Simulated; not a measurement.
Hf(C5H4Me)Me3 (C₉H₁₆Hf), relaxed as a singlet with RKS r2SCAN-D4/def2-SVP, starting from the GFN2-xTB geometry. Force threshold 0.03 eV/Å.

In the def2 sets Hf takes a core potential; there is no spin–orbit coupling.

Start:

| atom | x (Å) | y (Å) | z (Å) |
| --- | --- | --- | --- |
| Hf1 | -0.401 | 0.641 | -0.132 |
| C2 | 0.882 | -1.492 | 0.342 |
| C3 | 2.140 | -1.902 | -0.373 |
| C4 | 0.815 | -0.794 | 1.568 |
| C5 | -0.534 | -0.756 | 1.984 |
| C6 | -1.305 | -1.435 | 1.020 |
| C7 | -0.432 | -1.888 | 0.005 |
| H8 | 1.948 | -2.084 | -1.430 |
| H9 | 2.536 | -2.825 | 0.056 |
| H10 | 2.912 | -1.138 | -0.284 |
| H11 | 1.667 | -0.487 | 2.160 |
| H12 | -0.886 | -0.415 | 2.948 |
| H13 | -2.348 | -1.701 | 1.118 |
| H14 | -0.696 | -2.561 | -0.799 |
| C15 | 1.152 | 2.195 | 0.246 |
| H16 | 2.164 | 1.847 | 0.002 |
| H17 | 1.174 | 2.520 | 1.295 |
| H18 | 0.982 | 3.097 | -0.354 |
| C19 | -2.315 | 1.705 | 0.268 |
| H20 | -2.345 | 2.689 | -0.216 |
| H21 | -2.488 | 1.880 | 1.338 |
| H22 | -3.185 | 1.150 | -0.106 |
| C23 | -0.364 | 0.459 | -2.353 |
| H24 | -1.149 | -0.204 | -2.738 |
| H25 | 0.592 | 0.069 | -2.725 |
| H26 | -0.513 | 1.430 | -2.842 |

```csv
step,energy (eV),largest force component (eV/Å),SCF passes
1,-10889.3124,0.851,23
2,-10889.4139,1.269,24
3,-10889.4960,0.183,20
4,-10889.4996,0.080,20
5,-10889.5004,0.027,20
```

Force components are those of the run's own axes.

End:

```
atom   x (Å)   y (Å)   z (Å)
 Hf1  -0.397   0.620  -0.118
  C2   0.891  -1.532   0.364
  C3   2.137  -1.844  -0.408
  C4   0.817  -0.811   1.590
  C5  -0.545  -0.763   2.000
  C6  -1.320  -1.444   1.028
  C7  -0.435  -1.916   0.017
  H8   1.922  -2.005  -1.475
  H9   2.608  -2.765  -0.023
 H10   2.882  -1.038  -0.323
 H11   1.664  -0.375   2.122
 H12  -0.930  -0.263   2.890
 H13  -2.403  -1.567   1.044
 H14  -0.719  -2.475  -0.876
 C15   1.191   2.128   0.305
 H16   2.223   1.804   0.075
 H17   1.193   2.492   1.349
 H18   0.979   3.006  -0.340
 C19  -2.322   1.662   0.301
 H20  -2.301   2.630  -0.242
 H21  -2.509   1.895   1.365
 H22  -3.207   1.110  -0.069
 C23  -0.357   0.366  -2.333
 H24  -1.185  -0.242  -2.743
 H25   0.583  -0.054  -2.735
 H26  -0.462   1.383  -2.767
```

By distances, no bond broke or formed. The bond that changes most is Hf1–C2, from 2.53 to 2.55 Å (atoms count from 1).

No frequencies were taken in this run, so the end may be a saddle point.

Hardware: 2 threads of AMD EPYC 7R13 on a shared host and a share (18 GiB) of an NVIDIA H100 80GB HBM3. Wall time 26 s, peak host memory 0.9 GiB.
